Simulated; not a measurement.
`[CH3][Ge]([CH3])([OH])[OH]` + HCl → `[CH3][Ge]([OH])([OH])[Cl]` + CH₄  (ligand exchange at a Ge–C bond)

Gas-phase electronic energies from the program, PBE0-D4/def2-TZVP geometries. CBS: MP2 limit from def2 TZ/QZ plus the TZ coupled-cluster correction, frozen cores. This one scheme is used for every species. DFT in def2-TZVPP. For Ge outer-core shells are correlated without core-valence functions, which leaves a few kJ/mol of doubt a bond. Scalar relativity is left out up to krypton. One conformer a species, not always the lowest.

CCSD(T)/CBS gives -23.1 kcal/mol.

(1) Another level gave -25.6 kcal/mol. Which?
A. CCSD(T)/def2-TZVPP
B. HF/def2-TZVPP
C. r2SCANh-D4/def2-TZVPP
D. PBE0-D4/def2-TZVPP

Largest T1 diagnostic among the species: 0.011.

Answers

(1) C. r2SCANh-D4 -25.6, PBE0-D4 -24.6, CCSD(T)/def2-TZVPP -22.7, HF/def2-TZVPP -27.5 kcal/mol.

In def2-TZVPP, CCSD(T) changes the Hartree–Fock value by +4.7 kcal/mol (the triples alone add +0.1 kcal/mol) and MP2 changes it by +4.0 kcal/mol. Leaving LDA and LC-ωPBE aside and taking each functional with its dispersion term where it has one, the values, not all of them listed here, spread over 2.1 kcal/mol, from B97M-V to PBE-D4. LDA lies +1.4 kcal/mol from PBE without D4. At CCSD(T), def2-SVP lies −1.3 kcal/mol from the extrapolated value and def2-TZVPP +0.3 kcal/mol.

CCSD(T)/CBS has its own doubt, a few kJ/mol and more with outer-core shells, so smaller differences from it don't rank the levels.

Wall times of runs on species here (2 to 13 atoms): PBE-D4/def2-TZVPP single point (4 runs), 0.25 to 2.9 s each; r2SCANh-D4/def2-TZVPP single point (4 runs), 0.6 to 7 s each; CCSD(T)/def2-SVP single point (4 runs), 0.1 to 11 s each; PBE0-D4/def2-TZVP vibrational analysis (4 runs), 1.5 s to 3.1 min each. They ran on 2 to 4 threads of Intel Xeon 6975P-C (where recorded). Some hosts were shared with other jobs. The program was a development build.
